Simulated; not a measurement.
Ionisation ladder of osmium, from Os22+ to Os43+. Each ion is in the ground configuration listed by NIST, and IE = E(next ion) - E(this ion). Method: Dirac Kohn-Sham, exchange-only PBE, spin-unpolarised, spherical densities, finite nucleus; open shells fill j = l - 1/2 first; Fermi nuclear charge, rms radius 5.4126 fm; computed with a radial shooting solver on a logarithmic mesh with Libxc functionals.

species      configuration  E (hartree)  IE, Delta-SCF (eV)  -e(HOMO) (eV)   HOMO  <r> HOMO (bohr)  IE, NIST (eV)    kind  error (eV)
Os22+        [Kr] 4d10 4f8  -17075.3980              643.03         620.03  4f7/2            0.465            670  theory       -27.0
Os23+        [Kr] 4d10 4f7  -17051.7672              689.80         666.22  4f7/2            0.457            720  theory       -30.2
Os24+        [Kr] 4d10 4f6  -17026.4174              742.03         717.71  4f5/2            0.446            770  theory       -28.0
Os25+        [Kr] 4d10 4f5  -16999.1483              791.43         766.54  4f5/2            0.439            820  theory       -28.6
Os26+        [Kr] 4d10 4f4  -16970.0638              841.97         816.51  4f5/2            0.433            870  theory       -28.0
Os27+        [Kr] 4d10 4f3  -16939.1219              893.64         867.62  4f5/2            0.426            920  theory       -26.4
Os28+        [Kr] 4d10 4f2  -16906.2813              946.41         919.84  4f5/2            0.420            970  theory       -23.6
Os29+        [Kr] 4d10 4f1  -16871.5015              1000.3         973.16  4f5/2            0.414           1015  theory       -14.7
Os30+            [Kr] 4d10  -16834.7425              1260.4         1234.4  4d5/2            0.432           1262  theory        -1.6
Os31+             [Kr] 4d9  -16788.4247              1312.7         1286.4  4d5/2            0.429           1311  theory        +1.7
Os32+             [Kr] 4d8  -16740.1832              1365.7         1339.1  4d5/2            0.425           1364  theory        +1.7
Os33+             [Kr] 4d7  -16689.9958              1419.2         1392.3  4d5/2            0.422           1420  theory        -0.8
Os34+             [Kr] 4d6  -16637.8405              1473.4         1446.2  4d5/2            0.419           1474  theory        -0.6
Os35+             [Kr] 4d5  -16583.6959              1528.1         1500.6  4d5/2            0.416           1528  theory        +0.1
Os36+             [Kr] 4d4  -16527.5405              1605.5         1577.4  4d3/2            0.406           1606  theory        -0.5
Os37+             [Kr] 4d3  -16468.5383              1662.2         1633.8  4d3/2            0.403           1660  theory        +2.2
Os38+             [Kr] 4d2  -16407.4536              1719.4         1690.7  4d3/2            0.400           1720  theory        -0.6
Os39+             [Kr] 4d1  -16344.2660              1777.2         1748.2  4d3/2            0.397           1776  theory        +1.2
Os40+                 [Kr]  -16278.9554              1998.3         1970.0  4p3/2            0.406           1996  theory        +2.3
Os41+    [Ar] 3d10 4s2 4p5  -16205.5195              2055.1         2026.7  4p3/2            0.404           2052  theory        +3.1
Os42+    [Ar] 3d10 4s2 4p4  -16129.9956              2112.2         2083.6  4p3/2            0.401           2112  theory        +0.2
Os43+    [Ar] 3d10 4s2 4p3  -16052.3740              2169.5         2140.8  4p3/2            0.399           2168  theory        +1.5

Reference values: NIST Atomic Spectra Database (exp. = measured, semi-emp. = semi-empirical, theory = theoretical value adopted there). The ionisation energy per charge of the ion left behind rises most, in proportion, at Os30+ ([Kr] 4d10), from 33.342 to 40.657 eV. Spin polarisation and multiplet splitting are left out, so open shells lie too high by an amount that depends on their filling.

Beside tabulated values, note that spin-unpolarised runs miss the spin-polarisation part of the exchange energy of open shells.

Cost: 23 timed runs behind this took 0.09 to 0.12 s of wall time each (median 0.1 s), on one thread (processor not recorded).
